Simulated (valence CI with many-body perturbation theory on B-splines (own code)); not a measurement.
## Which ion has this spectrum?

A relativistic CI+MBPT calculation for an atom or ion with 39 electrons gives these levels (cm⁻¹):

```
   J  Parity        E     g
 3/2    even        0  0.76
 5/2    even  1029311  1.06
 3/2    even  1057596  1.14
 9/2    even  1083966  1.02
 7/2    even  1088232  1.02
 1/2    even  1088343  1.76
 5/2    even  1220534  1.19
 7/2    even  2104403  1.14
 9/2    even  2134482  1.12
 3/2    even  2157006  1.08
 5/2    even  2173765  1.34
 1/2    even  2174052  1.56
11/2    even  2184138  1.08
 7/2    even  2228677  1.07
```

The energies are calculated, and their last digits are not significant.

Problem. Which is it?
A. Mt70+
B. Sg67+
C. Rg72+
D. Hs69+

Solution. D. Hs69+, ground level (4d3/2^3) J=3/2.

The calculation behind this needed 26 s of wall time on one thread of Intel Xeon at 2.3 GHz. The host was shared with other jobs, which can slow a run.
